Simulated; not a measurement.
Exchange energies: the exact (Fock) value of the Kohn-Sham orbitals and density-functional approximations, in hartree. Species: Ra+ [Rn] 7s1; Bk4+ [Rn] 5f7; Bk4+ [Rn] 5f7. Calculated with a radial shooting solver on a logarithmic mesh with Libxc functionals: non-relativistic Kohn-Sham, exchange-only B88, spin-polarised, spherical densities, point nucleus. Every spin shell is full or empty, so the densities are truly spherical. Functionals are evaluated on that one density, not self-consistently.

functional       Ra+      Bk4+      Bk4+
exact       -401.182  -469.217  -469.217
LDA          -386.39   -452.77   -452.77
B88          -401.26   -469.42   -469.42
PBEsol       -394.07   -461.35   -461.35
revPBE       -399.98   -467.94   -467.94
RPBE         -400.10   -468.07   -468.07
PW86         -399.34   -467.03   -467.03
APBE         -401.93   -470.12   -470.12
TPSS         -399.22   -466.94   -466.94
revTPSS      -397.43   -464.99   -464.99
r2SCAN       -400.24   -468.11   -468.11
MS2          -398.34   -465.99   -465.99
MVS          -401.28   -469.35   -469.35

Time and hardware: 3 timed runs behind this needed 0.45 to 0.46 s of wall time each, on one thread (processor not recorded).
